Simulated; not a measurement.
Input:

Input:
```yaml
crystal:
  periodic: [false, false, false]
  atoms:
    - {symbol: Ge, position_ang: [0.01490925, -0.00173331, -0.04323745]}
    - {symbol: H, position_ang: [-1.12847948, -1.21083991, -0.61054052]}
    - {symbol: H, position_ang: [0.45515795, -0.83933470, 1.23571956]}
    - {symbol: H, position_ang: [-1.09840494, 0.91411704, 0.62972293]}
    - {symbol: H, position_ang: [1.29463033, 1.19152362, 0.12869629]}
basis:
  gaussian:
    orbitals: def2-TZVP
hamiltonian:
  xc: {name: PBE0}
total_charge: -1
magnetization: {spin_polarized: true, initial_magnetization: 1}
```

What final total energy does it print?

-2079.06605 Eh (PBE0/def2-TZVP). The basis has 72 functions.
